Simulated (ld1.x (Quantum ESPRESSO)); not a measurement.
# Plane-wave convergence, TM potential for La (Z = 57)

lanthanum (La), norm-conserving Troullier–Martins (Kleinman–Bylander form), made with ld1.x (Quantum ESPRESSO) 7.5 (revPBE, scalar-relativistic). Core [Xe], reference 4f0 5d1 6s2 6p0. Waves: 6p (bound, empty): rc 4.00 bohr; 5d (bound): rc 3.65 bohr; 4f (bound, empty): rc 1.35 bohr; 6s (bound): rc 3.65 bohr. Local part: the s channel. Core correction: none.

The pseudo-atom Hamiltonian at the reference potential is diagonalised in spherical Bessel functions j_l(qr) that vanish at 20 bohr, with q² up to the cutoff. All-electron valence levels (Ry): 6p -0.0984, 5d -0.2248, 4f -0.3171, 6s -0.2674.

Task: How do the lowest levels (Ry) of each channel move with the cutoff, and are there ghosts?

Result:

| cutoff (Ry) | p #1 | d #1 | f #1 | f #2 | s #1 | s #2 | Σ f·Δε (mRy) |
| --- | --- | --- | --- | --- | --- | --- | --- |
| 8 | -0.0982 | -0.2102 | 0.0838 | 0.1948 | -0.2673 | -0.0044 | 14.8 |
| 10 | -0.0982 | -0.2217 | 0.0838 | 0.1948 | -0.2673 | -0.0044 | 3.2 |
| 12 | -0.0983 | -0.2244 | 0.0838 | 0.1948 | -0.2673 | -0.0044 | 0.5 |
| 15 | -0.0983 | -0.2248 | 0.0838 | 0.1948 | -0.2674 | -0.0044 | 0.1 |
| 18 | -0.0983 | -0.2248 | 0.0838 | 0.1948 | -0.2674 | -0.0044 | 0.0 |
| 400 | -0.0983 | -0.2248 | -0.3171 | 0.0841 | -0.2674 | -0.0044 | 0.0 |

Result: no extra level below or beside the all-electron valence levels (p, d, f, s tested); 10 mRy is reached at 10 Ry and 1 mRy at 12 Ry.

The cutoffs count occupied waves only; the empty 4f level needs 160 Ry at the loose tolerance. 1 of 7 tests not solved or not reliable.

Run time: the run behind this needed 1.9 s of wall time on one thread (processor not recorded).
